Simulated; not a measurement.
Reactions of C2H3BClF, SMILES `BC=C(F)Cl`.

Computed with an electronic-structure code on PBE0-D4/def2-TZVP structures; ΔE is electronic, products minus reactants. CBS: MP2 limit from def2 TZ/QZ plus the TZ coupled-cluster correction, frozen cores. This one scheme is used for every species. Double bonds are as drawn, so ΔE can hold a change between cis and trans. One conformer a species, not always the lowest.

(1) Order these by ΔE at CCSD(T)/CBS, lowest first. (Best estimate.)
A. `B/C=C(\F)Cl` + H–F → `BF` + `C=C(F)Cl`
B. `B/C=C(\F)Cl` + `N=CO` → `BOC=N` + `C=C(F)Cl`
C. `B/C=C(\F)Cl` + `[SiH3]N[SiH3]` → `BN([SiH3])[SiH3]` + `C=C(F)Cl`
D. `B/C=C(\F)Cl` + H₂ → `C=C(F)Cl` + BH₃
E. `B/C=C(\F)Cl` + `CCCO` → `BOCCC` + `C=C(F)Cl`
F. `B/C=C(\F)Cl` + `FC([SiH3])S` → `BSC(F)[SiH3]` + `C=C(F)Cl`

Largest T1 diagnostic: 0.015, for `BOC=N`.

Answers

(1) E (-114.8 kJ/mol), A (-102.4 kJ/mol), C (-89.4 kJ/mol), B (-74.9 kJ/mol), F (-58.3 kJ/mol), D (+24.0 kJ/mol).

Wall-clock times of runs on species here: PBE0-D4/def2-TZVP vibrational analysis (13 runs), 0.15 s to 3.5 min each. They ran on 2 to 4 threads of various Arm Neoverse processors (where recorded). Some shared hosts; development build.
